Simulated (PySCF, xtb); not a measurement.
Ga(H)2(F)(OH2) (FGaH₄O), SMILES O.[F][GaH2] (of its parts, which are bonded in the computed structure), neutral, multiplicity 1.

GFN2-xTB in xtb at its own geometry gives an orbital gap of 7.07 eV and a dipole moment of 5.32 D.

The structure is a stationary point at PBE-D3(BJ)/def2-TZVP.

What does r2SCAN/def2-TZVPD (PySCF) give? (The exact figures need the calculation; the answer reports its results.)

gap 6.50 eV (levels -7.41 and -0.91 eV), dipole 3.00 D.
